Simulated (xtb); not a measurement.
xtb input:

```bash
xtb mol.xyz --gfn 2 --sp --chrg 0 --uhf 0
```
mol.xyz:
```
8

C     -1.47569558    -0.01860771     0.05623404
C      0.02456209     0.00030971    -0.00093598
F      0.57561323    -0.14119011     1.22370738
F      0.51041987    -0.99733921    -0.77039669
F      0.49302681     1.15844039    -0.51348362
H     -1.80760350    -0.96697818     0.47425872
H     -1.82185618     0.79956731     0.68478517
H     -1.87527863     0.09799915    -0.94927591
```

Predict the final energy.

-20.02264 Eh (GFN2-xTB).
